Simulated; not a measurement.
Neutral radon, 86 electrons, occupied as [Rn] (the NIST ground configuration).

Method: scalar-relativistic Kohn-Sham, SCAN, spin-polarised, spherical densities, finite nucleus; meta-GGA in the generalised Kohn-Sham scheme; Fermi nuclear charge, rms radius 5.6915 fm; computed with a radial shooting solver on a logarithmic mesh with Libxc functionals.

Energy parts (eV):
total: -640855.86
kinetic: 734388.99
electron-nucleus: -1607403.44
Hartree: 243617.78
exchange-correlation: -11459.20

Orbitals (lengths in bohr, moments of r in powers of bohr; <r^-3> diverges for s and p1/2; r(max) is where P^2 peaks):
orbital  occ.  eigenvalue (eV)  <r^-3>    r(max)
1s          2        -98664.65       -  0.009125
2s          2        -17999.75       -   0.05338
2p          6        -15263.64   35870   0.04490
3s          2        -4429.016       -    0.1506
3p          6        -3651.506    8481    0.1517
3d         10        -2903.568   993.8    0.1240
4s          2        -1063.271       -    0.3375
4p          6        -807.6239    2142    0.3574
4d         10        -525.2618   225.6    0.3621
4f         14        -218.7239   47.94    0.3212
5s          2        -204.7898       -    0.7203
5p          6        -130.3629   441.8    0.8013
5d         10         -47.1023   34.52    0.9314
6s          2         -22.4632       -     1.645
6p          6          -8.0545   47.32     2.056

The highest occupied level is 6p at -8.054 eV. Summed over all electrons, <r^2> = 75.76 bohr^2, which gives a Langevin (diamagnetic) susceptibility term of -60 x 10^-6 cm^3/mol.

Timing: the calculation behind this took 0.29 s of wall time on one thread (processor not recorded).
